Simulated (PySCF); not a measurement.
C₃H₉As, charge +1, multiplicity 2. Atoms are numbered in the order given.

```xyz
13

C     -1.5846     0.9149    -0.2940
As     0.0000     0.0000     0.2714
C      1.5846     0.9149    -0.2940
C      0.0000    -1.8297    -0.2940
H     -1.5996     0.9235    -1.3968
H     -1.5681     1.9449     0.0878
H     -2.4684     0.3855     0.0878
H      1.5996     0.9235    -1.3968
H      2.4684     0.3855     0.0878
H      1.5681     1.9449     0.0878
H      0.0000    -1.8470    -1.3968
H      0.9003    -2.3305     0.0878
H     -0.9003    -2.3305     0.0878
```
Charge +1, spin multiplicity 2.

Geometry: PBE0-D3(BJ)/def2-SVP. The spin state was assumed, not searched.

Level of theory: PySCF with TDA-PBE/def2-SVPD.

Vertical excitations; the highest root listed may be one member of a degenerate set. Isolated molecule, no solvent.

Computed excitation energies, oscillator strengths and character:
```tsv
state	energy (eV)	λ (nm)	f	main pairs
root 1	3.87	320	0.005	β HOMO−1→LUMO (degenerate set)
root 2	3.87	320	0.005	β HOMO→LUMO (degenerate set)
root 3	4.95	251	0.000	β HOMO−2→LUMO 100 %
root 4	5.32	233	0.027	β HOMO−4→LUMO (degenerate set)
root 5	5.32	233	0.027	β HOMO−3→LUMO (degenerate set)
root 6	5.79	214	0.007	β HOMO−5→LUMO (degenerate set)
root 7	5.79	214	0.007	β HOMO−6→LUMO (degenerate set)
root 8	5.99	207	0.019	α HOMO→LUMO 5 %, β HOMO−7→LUMO 93 %
root 9	6.36	195	0.002	α HOMO→LUMO 93 %, β HOMO−7→LUMO 5 %
root 10	6.76	184	0.043	α HOMO→LUMO+1 97 %
```
Unrestricted roots are not spin-pure.
